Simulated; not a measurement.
Reaction (cleavage of the B–Si bond): `C#CB[SiH2]C` + NH₃ → `C#CBN` + `C[SiH3]`

Computed with an electronic-structure code on PBE0-D4/def2-TZVP structures; ΔE is electronic, products minus reactants. CCSD(T)/CBS adds triple-zeta CCSD(T) − MP2 to the extrapolated MP2 energy (def2 sets, frozen cores). This one scheme is used for every species. DFT in def2-TZVPP. B3LYP here is the variant with VWN-RPA as its local correlation; programs differ in this. Each species was taken in one conformer, which may not be the lowest.

```csv
level,ΔE (kJ/mol),difference from CCSD(T)/CBS
PBE-D4,-146.2,8.2
r2SCAN-D4,-152.2,2.2
PBE0-D4,-149.8,4.6
B3LYP-D4,-155.9,-1.5
ωB97X-V,-156.2,-1.8
B2PLYP,-161.8,-7.4
PBE,-149.5,4.9
r2SCAN,-153.4,1.0
MP2/def2-TZVPP,-162.3,-7.9
CCSD/def2-TZVPP,-158.3,-3.9
CCSD(T)/def2-TZVPP,-156.8,-2.4
HF/def2-QZVPP,-167.0,-12.6
MP2/def2-QZVPP,-160.9,-6.5
SCS-MP2/def2-QZVPP,-162.2,-7.8
HF/CBS(def2),-167.0,-12.6
MP2/CBS(def2),-159.8,-5.4
CCSD(T)/CBS,-154.4,0
```

Largest T1 diagnostic among the species: 0.014.

The D4 term adds +5.3 kJ/mol with B3LYP and +3.3 kJ/mol with PBE0; it sums over pairs of atoms, weighted by their polarisabilities, and B3LYP, whose exchange is more repulsive, gets the larger term. In def2-TZVPP, CCSD(T) changes the Hartree–Fock value by +10.1 kJ/mol (the triples alone add +1.5 kJ/mol) and MP2 changes it by +4.7 kJ/mol.

CCSD(T)/CBS has its own doubt, a few kJ/mol and more with outer-core shells, so smaller differences from it don't rank the levels.

Wall-clock times of runs on species here (4 to 12 atoms): PBE0-D4/def2-TZVPP single point (4 runs), 0.46 to 2.3 s each on 2 to 4 threads; r2SCAN-D4/def2-TZVPP single point (4 runs), 1.4 to 3.4 s each on 2 to 4 threads; CCSD(T)/def2-QZVPP single point, 10 s on 2 threads; CCSD(T)/def2-TZVPP single point (4 runs), 1.6 to 90 s each on 2 to 4 threads. They ran on various AMD EPYC and Arm Neoverse processors. The hosts were shared, so the times are rough. The program was a development build.
